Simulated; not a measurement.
One change: `CC(C)(C)[NH][Hf]([F])([F])[F]` becomes `[CH3][GeH]([F])[NH]C(C)(C)C`.

PBE0-D4/def2-TZVP geometries, multiplicity 1. Each molecule was computed in one conformer, which needn't be the lowest.

Elements past krypton have def2 core potentials. Scalar relativity is left out up to krypton.

```tsv
property	`CC(C)(C)[NH][Hf]([F])([F])[F]`
HOMO–LUMO gap (B3LYP/def2-TZVPP) / eV	6.42
HOMO energy (B3LYP/def2-TZVPP) / eV	-7.11
HOMO–LUMO gap (PBE/def2-TZVPP) / eV	4.68
size of the dipole moment (ωB97M-V/def2-TZVPP) / D	2.87
HOMO energy (ωB97M-V/def2-TZVPP) / eV	-9.64
LUMO energy (ωB97M-V/def2-TZVPP) / eV	0.87
```

Give the same properties after the change, and the shifts. (An estimate is asked.)

The calculation gave: 
| property | `[CH3][GeH]([F])[NH]C(C)(C)C` | shift |
| --- | --- | --- |
| HOMO–LUMO gap (B3LYP/def2-TZVPP) / eV | 7.19 | 0.77 |
| HOMO energy (B3LYP/def2-TZVPP) / eV | -6.71 | 0.40 |
| HOMO–LUMO gap (PBE/def2-TZVPP) / eV | 5.52 | 0.84 |
| size of the dipole moment (ωB97M-V/def2-TZVPP) / D | 2.06 | -0.81 |
| HOMO energy (ωB97M-V/def2-TZVPP) / eV | -9.31 | 0.33 |
| LUMO energy (ωB97M-V/def2-TZVPP) / eV | 2.24 | 1.37 |

With PBE0 the HOMO rises by 0.39 eV and the LUMO rises by 1.21 eV, so the gap widens by about 0.82 eV. PBE moves the HOMO by 0.42 eV and ωB97M-V by 0.33 eV. Dipoles are sizes alone; their direction can turn.

Positive LUMOs are unbound, so they and the gaps depend on the basis.

B3LYP here is the variant with VWN-RPA as its local correlation; programs differ in this.

Wall times of runs on species here (19 to 22 atoms): PBE0-D4/def2-TZVPP single point (2 runs), 2.3 to 2.5 s each; B97M-V/def2-TZVPP single point (2 runs), 3.6 to 4.3 s each; wB97M-V/def2-TZVPP single point (2 runs), 4.8 to 13 s each; PBE0-D4/def2-TZVP relaxation (2 runs), 15 to 27 s each. They ran on one NVIDIA H100 GPU, with 4 to 6 threads of AMD EPYC 7R13 (where recorded). Some hosts and some GPUs were shared, so the times are rough. The program was a development build.
